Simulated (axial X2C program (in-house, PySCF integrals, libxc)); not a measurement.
**LiBh⁺: cheaper levels and CCSD(T), two-component**

Computed with an in-house relativistic program for diatomic molecules. Two-component (2c) means X2C with spin–orbit coupling and atomic mean-field two-electron Coulomb and Gaunt terms. Basis: Bh dyall-cv3z [14s16p12d9f4g], Li dyall-cv3z [7s8p2d] (cores contracted in-house); Gaussian nuclei, density fitting, unrestricted open shells. Masses: Bh 270 u (mass number), Li 7.016 u.

State: Ω = 5/2 (⟨Sz⟩ = 2.43, ⟨Lz⟩ = 0.07 at HF); fragments Bh + Li+.

| level | Re (Å) | ωe (cm⁻¹) | De (eV) |
| --- | --- | --- | --- |
| PBE0 | 2.797 | 285.6 | 0.802 |
| HF | 2.945 | 239.0 | 0.834 |
| CCSD | 2.837 | 277.1 | 0.651 |
| BP86 | 2.832 | 267.3 | 0.697 |

Correlated methods: 7 electrons correlated (number of frozen shells: Bh 6 s, 5 p, 3 d, 2 f; Li 1 s), 311 virtual spin orbitals or spinors in MP2, 88 natural virtuals in coupled cluster.

CCSD(T), same Hamiltonian and basis:

Re = 2.835 Å, ωe = 278.7 cm⁻¹, De = 0.64 eV; T1 = 0.062 (Lee–Taylor normalisation).

Q: Give the differences from CCSD(T) in the columns below.

A: 

```csv
level,ΔRe (Å),Δωe (cm⁻¹),ΔDe (eV)
PBE0,-0.038,6.9,0.16
HF,0.110,-39.7,0.19
CCSD,0.002,-1.6,0.01
BP86,-0.003,-11.4,0.06
```

Occupations by symmetry block were frozen at the best pattern of an incomplete PBE0 search. De is counted from the lowest determinant-based energies of the atoms at the same level, without counterpoise correction. Density functionals use the spin component along the axis (collinear). Coupled cluster ran in a truncated set of natural virtual spinors; the MP2 energy of the rest was added. (T) has no such correction and the atoms are truncated less, which lowers De at CCSD(T) by a hundredth of an eV or more. The functionals have no current-density term, which raises determinants with orbital currents, atoms included. With several unpaired electrons one determinant need not be a pure state. This is the top spin component of a Σ state; components of lower Ω are not single determinants and can lie lower. The determinant is spin-polarised beyond a pure state at some levels (its spin-free form has ⟨S²⟩ too high), which makes Re and μ there less reliable. The T1 diagnostic is large, a sign of multireference character. With the outer-core shells frozen, correlated bond lengths of heavy atoms tend to come out a few hundredths of an ångström too long.

Timing: 4 timed runs behind this (inputs of 2 atoms) needed 4 to 25 s of wall time each, on one thread (processor not recorded).
